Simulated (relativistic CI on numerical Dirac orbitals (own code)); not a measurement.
## One change at a time: Ds⁸³⁺

Base calculation: Dirac-Coulomb-Breit CI, KLI orbitals optimised for each configuration, a model potential for QED, unscaled Slater integrals.

Configuration list (outside the closed core [Ne]): 3s2 3p6 3d9, 3s2 3p5 3d10, 3s 3p6 3d10, 3s2 3p6 3d8 4s, 3s2 3p6 3d8 4p, 3s2 3p6 3d8 4d, 3s2 3p4 3d10 4s, 3s2 3p5 3d9 4s, 3s2 3p6 3d8 4f, 3s2 3p6 3d7 4s2, 3s2 3p4 3d10 4p, 3s2 3p5 3d9 4p, 3s2 3p6 3d7 4s 4p, 3s2 3p4 3d10 4d, 3s 3p5 3d10 4s, 3s2 3p6 3d7 4s 4d. Levels of other configurations are missing.

Variants: (1) QED terms removed. Shifts of the energy above 3s2 3p6 3d9 2D_5/2, in eV, for the lowest level and the first level of each name with at least 55 % of one term (blank where a level changes its place among those of its configuration and J or its character, or is not in the variant):

| Level | Base | Δ(1) |
| --- | --- | --- |
| 3s2 3p6 3d9 2D_5/2 | 0.00 | 0.00 |
| 3s2 3p6 3d9 2D_3/2 | 438.45 | -0.85 |
| 3s2 3p5 3d10 2P°_3/2 | 1099.41 | +4.66 |
| 3s2 3p5 3d10 2P°_1/2 | 3571.05 | +5.57 |
| 3s2 3p6 3d8 4s 4F_9/2 | 3899.10 | -8.12 |
| 3s2 3p6 3d8 4s 2F_7/2 | 3905.06 | -8.12 |
| 3s2 3p6 3d8 4s 2S_1/2 | 3954.24 | -8.02 |
| 3s 3p6 3d10 2S_1/2 | 4035.35 | +21.98 |
| 3s2 3p6 3d8 4p 2P°_1/2 | 4149.40 | -2.07 |
| 3s2 3p6 3d8 4s 4F_7/2 | 4337.93 | -8.96 |
| 3s2 3p6 3d8 4s 4F_5/2 | 4339.89 | -8.96 |
| 3s2 3p6 3d8 4s 2G_9/2 | 4360.18 | -8.96 |
| 3s2 3p6 3d8 4s 2G_7/2 | 4362.16 | -8.95 |
| 3s2 3p6 3d8 4s 2P_1/2 | 4369.06 | -8.95 |
| 3s2 3p6 3d8 4p 2H°_9/2 | 4554.68 | -2.91 |
| 3s2 3p6 3d8 4s 4F_3/2 | 4786.87 | -9.79 |
| 3s2 3p5 3d9 4s 4F°_9/2 | 4961.59 | -3.47 |
| 3s2 3p5 3d9 4s 2F°_7/2 | 4973.02 | -3.50 |
| 3s2 3p6 3d8 4p 4G°_11/2 | 5000.39 | -1.89 |

At this charge energies of transitions that change n are usually good to better than 1 %, and those within a shell (Δn = 0) to a few per cent.

Ionisation energy from the two ground configurations alone: base 11928.2 eV. The NIST ASD value (theoretical) is 11930 eV.

LS names give the leading component of a level, which can be under half, so a name can repeat, a term be missing and a line seem to break the LS rules.

Run times: of two timed runs behind this, the shorter needed 0.75 s of wall time and the longer 1.1 s, on one thread (processor not recorded).
